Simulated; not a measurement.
Calculated with an electronic-structure code (gas phase, PBE0-D4/def2-TZVP geometries, no zero-point term in ΔE). CBS: MP2 limit from def2 TZ/QZ plus the TZ coupled-cluster correction, frozen cores. Functionals use def2-TZVPP. B3LYP here is the variant with VWN-RPA as its local correlation; programs differ in this.

`[SiH3]N1CSC1` + `CB1CN1` → `CB1CN1[SiH3]` + `C1NCS1`  (ligand exchange at the Si–N bond)

```csv
level,ΔE (kcal/mol),difference from CCSD(T)/CBS
PBE-D4,-5.7,1.2
PBE0-D4,-6.1,0.8
B3LYP-D4,-6.1,0.8
PBE,-6.1,0.8
r2SCAN,-7.0,-0.1
PBE0,-6.4,0.5
HF/def2-TZVPP,-8.5,-1.6
MP2/def2-TZVPP,-6.8,0.1
SCS-MP2/def2-TZVPP,-7.0,-0.1
CCSD/def2-TZVPP,-7.0,-0.1
CCSD(T)/def2-TZVPP,-6.9,0.0
HF/def2-QZVPP,-8.5,-1.6
MP2/def2-QZVPP,-6.7,0.2
SCS-MP2/def2-QZVPP,-7.0,-0.1
HF/CBS(def2),-8.5,-1.6
MP2/CBS(def2),-6.7,0.2
CCSD(T)/CBS,-6.9,0
```

Largest T1 diagnostic among the species: 0.012.

In def2-TZVPP, CCSD(T) changes the Hartree–Fock value by +1.6 kcal/mol (the triples alone add +0.1 kcal/mol) and MP2 changes it by +1.8 kcal/mol.

CCSD(T)/CBS has its own doubt, a few kJ/mol and more with outer-core shells, so smaller differences from it don't rank the levels.

Wall times of runs on species here (9 to 13 atoms): PBE-D4/def2-TZVPP single point (4 runs), 2.3 to 3.2 s each on 2 to 4 threads; PBE0-D4/def2-TZVP vibrational analysis (2 runs), 72 s to 2 min each on 2 threads. They ran on various Arm Neoverse and Intel Xeon processors. The hosts were shared with other jobs. The program was a development build.
